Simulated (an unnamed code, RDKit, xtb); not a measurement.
Species: bromo(trifluoro)methane, CBrF$_{3}$, net charge 0, singlet state. SMILES: FC(F)(F)Br

Atoms: F1, C2, F3, F4, Br5. Bonds: F1-C2, C2-F3, C2-F4, C2-Br5.

Optimised bond lengths (Å) and angles (degrees) at several levels: GFN-FF with xtb; MMFF94 with RDKit; GFN1-xTB with xtb; r2SCAN/def2-TZVP with the unnamed code; B3LYP-D3(BJ)/def2-TZVP with the unnamed code; PBE0/def2-TZVP with the unnamed code; wB97X-V/def2-TZVP with the unnamed code.

| coordinate | GFN-FF | MMFF94 | GFN1-xTB | r2SCAN/def2-TZVP | B3LYP-D3(BJ)/def2-TZVP | PBE0/def2-TZVP | wB97X-V/def2-TZVP |
|---|---|---|---|---|---|---|---|
| F1-C2 | 1.338 | 1.353 | 1.319 | 1.327 | 1.329 | 1.321 | 1.328 |
| C2-F3 | 1.338 | 1.353 | 1.319 | 1.327 | 1.329 | 1.321 | 1.328 |
| C2-Br5 | 1.913 | 1.926 | 1.933 | 1.943 | 1.949 | 1.931 | 1.921 |
| F1-C2-F3 | 112.1 | 107.6 | 108.6 | 108.8 | 108.8 | 108.8 | 108.6 |
| F1-C2-Br5 | 106.7 | 111.3 | 110.4 | 110.1 | 110.2 | 110.1 | 110.3 |
